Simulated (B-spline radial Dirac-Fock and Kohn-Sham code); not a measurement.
# M3 edges in EELS at 200 kV and 100 mrad, Cf to Ts

Model: the first Born approximation with generalised oscillator strengths from a Dirac-Hartree-Slater potential (longitudinal and transverse terms; continuum final states only, so no white lines or fine structure). Program: a B-spline atomic structure program. Partial cross sections in barn for windows above the edge. Edges are tabulated values, any marked * orbital energies of the model.

```
  Z  element  edge (eV)  Δ = 50 eV  Δ = 100 eV  Δ = 200 eV
 98       Cf     5116.0       11.3        22.7        44.5
101       Md    5539.5*       9.24        18.5        36.3
103       Lr    5851.1*       7.73        15.8        31.3
105       Db    6172.8*       6.61        13.6        27.2
108       Hs    6679.2*       5.24        10.9        22.1
109       Mt    6853.1*       4.86        10.2        20.6
110       Ds    7027.6*       4.51        9.50        19.3
111       Rg    7206.5*       4.19        8.86        18.1
115       Mc    7965.3*       3.40        7.08        14.1
117       Ts    8362.4*       3.18        6.42        12.6
```

Values without a named source are computed, but for edge energies of neutral atoms, which are taken from tables.
